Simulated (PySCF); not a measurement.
Al(Cl)(OH)2(OH2) (AlClH4O3), SMILES O.[OH][Al]([OH])[Cl] (of its parts, which are bonded in the computed structure), neutral, multiplicity 1.

Geometry optimised at B3LYP-D3(BJ)/def2-SVP. The structure was generated by enumeration; whether it is a known compound was not checked. One conformer was computed; it need not be the lowest.

Level of theory: PySCF with PBE/def2-TZVP.

Symmetry labels are those of the subgroup Cs that the program uses (full group Cs).

Computed valence orbital energies around the gap with their symmetry:
| orbital | symmetry | energy (eV) |
|---|---|---|
| HOMO−7 | A' | -9.94 |
| HOMO−6 | A' | -9.16 |
| HOMO−5 | A" | -7.85 |
| HOMO−4 | A' | -7.81 |
| HOMO−3 | A' | -7.21 |
| HOMO−2 | A' | -7.17 |
| HOMO−1 | A" | -7.09 |
| HOMO | A" | -6.68 |
| LUMO | A' | -1.14 |
| LUMO+1 | A' | 0.11 |
| LUMO+2 | A" | 0.68 |
| LUMO+3 | A" | 1.38 |
